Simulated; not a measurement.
Values are calculated unless marked as measured or tabulated.
All-electron atom: the hassium ion Hs0.875+ in [Rn] 5f14 6d(3/2: 4, 5/2: 1.125) 7s2 (fractional occupations, a model configuration). Level of theory: Dirac Kohn-Sham, PBE, spin-unpolarised, spherical densities, point nucleus (a radial shooting solver on a logarithmic mesh with Libxc functionals).

Spin-orbit splittings of the eigenvalues, e(l+1/2) - e(l-1/2), with zeta = 2 splitting/(2l+1) and mean radii in bohr:

| shell | occ. | splitting (eV) | zeta (eV) | <r> j=l-1/2 | <r> j=l+1/2 |
|---|---|---|---|---|---|
| 2p | 6 | 8867 | 5911 | 0.03382 | 0.04655 |
| 3p | 6 | 2127 | 1418 | 0.1055 | 0.1282 |
| 3d | 10 | 378.1 | 151.2 | 0.1095 | 0.1158 |
| 4p | 6 | 596.9 | 398.0 | 0.2403 | 0.2823 |
| 4d | 10 | 99.56 | 39.82 | 0.2742 | 0.2856 |
| 4f | 14 | 28.82 | 8.234 | 0.2655 | 0.2709 |
| 5p | 6 | 165.4 | 110.2 | 0.4978 | 0.5825 |
| 5d | 10 | 23.73 | 9.494 | 0.6227 | 0.6492 |
| 5f | 14 | 4.482 | 1.281 | 0.7938 | 0.8145 |
| 6p | 6 | 30.60 | 20.40 | 1.112 | 1.363 |
| 6d | 5.125 | 2.056 | 0.8224 | 1.910 | 2.060 |

The calculation behind this took 0.55 s (wall time) on one thread (processor not recorded).
